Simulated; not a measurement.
U2+, 90 electrons, occupied as [Rn] 5f4. Method: scalar-relativistic Kohn-Sham, PBE, spin-polarised, spherical densities, finite nucleus; open shells are filled with parallel spins first (spin-orbit coupling, left out, can overturn this in heavy ions); Fermi nuclear charge, rms radius 5.8571 fm; computed with a radial shooting solver on a logarithmic mesh with Libxc functionals.

Radial electron density D(r) = 4 pi r^2 rho(r):

r (bohr),D(r) (e/bohr),spin D(r)
0.001138,26.04,-0.0000510
0.001325,31.53,-0.0000613
0.001531,37.58,-0.0000724
0.001768,44.52,-0.0000850
0.002058,52.84,-0.0000997
0.002377,61.63,-0.000115
0.002767,71.76,-0.000131
0.003195,81.98,-0.000148
0.00372,93.10,-0.000164
0.004296,103.5,-0.000179
0.004961,113.2,-0.000192
0.005776,122.0,-0.000203
0.00667,128.3,-0.000212
0.007765,132.2,-0.000222
0.008968,132.8,-0.000236
0.01044,130.3,-0.000266
0.01206,125.9,-0.000319
0.01392,120.8,-0.000414
0.01621,117.1,-0.000577
0.01872,117.5,-0.000811
0.02179,123.9,-0.00115
0.02517,136.0,-0.00158
0.0293,153.0,-0.00211
0.03384,168.9,-0.00269
0.03908,179.2,-0.00328
0.0455,179.5,-0.00377
0.05255,169.5,-0.00370
0.06117,154.1,-0.00181
0.07065,143.9,0.00432
0.08224,145.7,0.0207
0.09498,158.5,0.0535
0.1097,171.6,0.112
0.1277,171.3,0.210
0.1475,152.4,0.335
0.1717,124.0,0.484
0.1983,107.3,0.604
0.2308,109.9,0.658
0.2666,121.7,0.599
0.3079,123.9,0.427
0.3584,105.9,0.183
0.4139,77.89,0.00735
0.4819,53.56,0.0340
0.5565,42.74,0.364
0.6479,39.35,1.03
0.7482,35.87,1.81
0.8641,29.30,2.50
1.006,21.44,2.93
1.162,15.85,2.95
1.352,12.28,2.64
1.562,9.892,2.14
1.818,7.387,1.55
2.1,4.960,1.03
2.425,2.876,0.633
2.823,1.365,0.344
3.261,0.5748,0.178
3.796,0.1968,0.0816
4.384,0.06215,0.0348
5.103,0.01619,0.0119
5.894,0.003985,0.00345

D(r) has 4 maxima, at r = 0.00862, 0.0423, 0.118, 0.293 bohr, and minima at 0.0173, 0.0747, 0.210 bohr, inside which lie 1.84, 10.83, 30.20 electrons.

The calculation behind this took 0.43 s on one thread (processor not recorded).
